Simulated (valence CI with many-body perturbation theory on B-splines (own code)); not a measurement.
# Mc⁴²⁺: calculated level list

Computed by configuration interaction combined with many-body perturbation theory (CI+MBPT): five valence electrons over a frozen Dirac-Fock core [Xe] 4f14, radial functions for each j: 7 s, 7 p, 8 d, 6 f, 4 g, 1 h, with the one-electron correlation potential Σ1, the two-electron term Σ2, the three-electron term Σ3, Breit, model QED; selected CI, second order for the rest, scaled by the run's own slope (own B-spline code, finite nucleus).

The last digits are not significant, and no measured levels were compared; by estimate large intervals hold to a few tenths of a per cent, small ones and those within an open d or f shell to about a per cent. Excitations out of the core, of the other parity, are not computed and may begin above about 140 eV (a cautious bound); beyond it only levels of the ground parity were kept, without lifetimes. The start configuration was taken from a lighter ion of the sequence.

Levels 1 to 37 of 37, with energies above the lowest level, (5d3/2^4 5d5/2) J=5/2. "Leading %" is the weight of the configuration and term that name the level; weights of strongly mixed levels are sums over their largest components and can fall short. In the jj column 3d3/2^4 stands for four electrons in 3d with j = 3/2. Lifetimes count E1, E2, E3, M1 and M2 decay at the calculated energies, and are blank where another channel may lead or the interval is too uncertain; long ones can be off by a factor of two.

```csv
No.,Configuration,Term,J,E (cm⁻¹),Leading %,Lifetime,Leading jj
1,5d⁵,²D,5/2,0,28,,5d3/2^4 5d5/2 (99 %)
2,5d⁵,⁶S,5/2,337990,30,885 ns,5d3/2^3 5d5/2^2 (98 %)
3,5d⁵,⁴G,7/2,368960,29,1.97 μs,5d3/2^3 5d5/2^2 (100 %)
4,5d⁵,⁴D,3/2,373520,38,977 ns,5d3/2^3 5d5/2^2 (99 %)
5,5d⁵,²H,11/2,377030,47,,5d3/2^3 5d5/2^2 (99 %)
6,5d⁵,²G,9/2,389450,37,492 μs,5d3/2^3 5d5/2^2 (99 %)
7,5d⁵,²D,5/2,399230,41,48.2 μs,5d3/2^3 5d5/2^2 (99 %)
8,5d⁵,²F,7/2,410050,40,58.5 μs,5d3/2^3 5d5/2^2 (99 %)
9,5d⁵,²S,1/2,411210,37,160 μs,5d3/2^3 5d5/2^2 (98 %)
10,5d⁵,²D,3/2,460320,66,14.2 μs,5d3/2^3 5d5/2^2 (98 %)
11,5d⁵,⁶S,5/2,703280,40,477 ns,5d3/2^2 5d5/2^3 (98 %)
12,5d⁵,⁴D,7/2,728810,52,809 ns,5d3/2^2 5d5/2^3 (100 %)
13,5d⁵,⁴G,11/2,733970,51,1.21 μs,5d3/2^2 5d5/2^3 (100 %)
14,5d⁵,⁴G,9/2,737280,65,1.21 μs,5d3/2^2 5d5/2^3 (99 %)
15,5d⁵,⁴D,1/2,746700,79,646 ns,5d3/2^2 5d5/2^3 (99 %)
16,5d⁵,²I,13/2,751320,100,6.08 μs,5d3/2^2 5d5/2^3 (100 %)
17,5d⁵,⁴P,3/2,753420,54,514 ns,5d3/2^2 5d5/2^3 (99 %)
18,5d⁵,²F,5/2,755190,42,884 ns,5d3/2^2 5d5/2^3 (99 %)
19,5d⁵,²H,9/2,773030,52,816 ns,5d3/2^2 5d5/2^3 (100 %)
20,5d⁵,²G,7/2,777880,61,2.49 μs,5d3/2^2 5d5/2^3 (100 %)
21,5d⁵,⁴F,5/2,780860,66,738 ns,5d3/2^2 5d5/2^3 (99 %)
22,5d⁵,²D,3/2,781050,81,1.90 μs,5d3/2^2 5d5/2^3 (98 %)
23,5d⁵,⁴P,1/2,797930,51,1.08 μs,5d3/2^2 5d5/2^3 (96 %)
24,5d⁵,²G,7/2,801460,49,1.55 μs,5d3/2^2 5d5/2^3 (99 %)
25,5d⁵,²G,9/2,824170,81,2.87 μs,5d3/2^2 5d5/2^3 (99 %)
26,5d⁵,²P,3/2,859050,74,2.69 μs,5d3/2^2 5d5/2^3 (99 %)
27,5d⁵,²D,5/2,873310,82,1.78 μs,5d3/2^2 5d5/2^3 (98 %)
28,5d⁵,⁴P,5/2,1101500,33,335 ns,5d3/2 5d5/2^4 (99 %)
29,5d⁵,²F,7/2,1128300,28,,5d3/2 5d5/2^4 (99 %)
30,5d⁵,⁴D,3/2,1133800,33,,5d3/2 5d5/2^4 (99 %)
31,5d⁵,²H,11/2,1136500,52,,5d3/2 5d5/2^4 (99 %)
32,5d⁵,²G,9/2,1151000,47,,5d3/2 5d5/2^4 (99 %)
33,5d⁵,²D,5/2,1162300,54,,5d3/2 5d5/2^4 (98 %)
34,5d⁵,²G,7/2,1170700,47,,5d3/2 5d5/2^4 (99 %)
35,5d⁵,²S,1/2,1182900,40,,5d3/2 5d5/2^4 (98 %)
36,5d⁵,²D,3/2,1229600,73,,5d3/2 5d5/2^4 (98 %)
37,5d⁵,²D,5/2,1522000,34,,5d5/2^5 (99 %)
```

The ionisation energy to 5d⁴ ³P0 of the next ion comes out as 1587.8 eV. All 37 levels together are meant to be complete up to 1125500 cm⁻¹.

Time and hardware: the run behind this took 8.5 min of wall time on one thread of Intel Xeon at 2.3 GHz. The host was shared, so the time is rough.
